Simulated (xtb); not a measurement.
Intended: H2Ge, triplet, geometry from GFN2-xTB (the spin is typed, not shown lowest), atoms displaced at random by about 0.06 Å a coordinate, xtb with GFN2-xTB.

Input for xtb:
```
$ xtb mol.xyz --gfn 2 --chrg 0 --uhf 2 --opt --alpb ch2c2 --json

# file mol.xyz
3

Ge    -0.00242340    -0.01758372     0.01473397
H     -0.08407422    -1.27928867    -0.69561660
H      0.05942182     1.31455660    -0.85152171
```

It wrote (shortened):

```
   ID    Z sym.   atoms
    1   32 Ge     1
    2    1 H      2, 3

           -------------------------------------------------
          |                Calculation Setup                |
           -------------------------------------------------

########################################################################
[ERROR] Program stopped due to fatal error
-2- Could not setup defaults
-1- solv_model_loadInternalParam: solvent: 'ch2c2' is not parametrized
########################################################################
```

Problem. Find the mistake and give the fix.

Solution. The solvent name is misspelt. The program stops before any SCF cycle: `-1- solv_model_loadInternalParam: solvent: 'ch2c2' is not parametrized`. Mend: a solvent from the ALPB list, or none as in the mended run.
```diff
-$ xtb mol.xyz --gfn 2 --chrg 0 --uhf 2 --opt --alpb ch2c2 --json
+$ xtb mol.xyz --gfn 2 --chrg 0 --uhf 2 --opt --json
```
The mended run converges to -2.81346 Eh.
